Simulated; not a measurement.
Input:

Input:
```yaml
crystal:
  periodic: [false, false, false]
  atoms:
    - {symbol: Nb, position_ang: [-0.00000000, -0.00000000, -0.27558383]}
    - {symbol: O, position_ang: [0.00000000, 0.00000000, 1.41236713]}
basis:
  gaussian:
    orbitals: def2-TZVPD
hamiltonian:
  xc: {name: BHLYP}
total_charge: 1
magnetization: {spin_polarized: true, initial_magnetization: 2}
```

Problem. What final total energy does it print?

Solution. -131.78619 Eh (BHLYP/def2-TZVPD). The basis has 80 functions.

This state (charge 1, triplet) is run at the relaxed geometry of the species with charge 0 and multiplicity 4.
